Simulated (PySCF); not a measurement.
B(F)(Me)2(NH3) (C2H9BFN), SMILES B(C)(C)F.N (of its parts, which are bonded in the computed structure), neutral, multiplicity 1.

The structure is a stationary point at B3LYP-D3(BJ)/def2-SVP. The structure was generated by enumeration; whether it is a known compound was not checked.

Two levels are set side by side: PBE/def2-TZVP (PySCF) and PBE0/def2-TZVP (PySCF). Same geometry, gas phase. Differences are taken from unrounded values.

| quantity | PBE0 | PBE | PBE minus PBE0 |
|---|---|---|---|
| orbital gap (eV) | 7.45 | 5.16 | -2.29 |
| highest occupied level (eV) | -7.42 | -5.97 | 1.45 |
| lowest empty level (eV) | 0.03 | -0.81 | -0.84 |
| dipole moment (D) | 5.10 | 5.00 | -0.11 |
| mean polarisability (bohr³) | 51.6 | 54.2 | 2.6 |

Without exact exchange PBE keeps part of each electron's self-repulsion, which lifts occupied levels and narrows the gap. PBE's more diffuse valence density responds more strongly to a field. Differences between two approximate levels are no errors against the true value.

Rough cost on one machine, each run with all the roots and properties that it gave: PBE0 against PBE within a factor of 2.
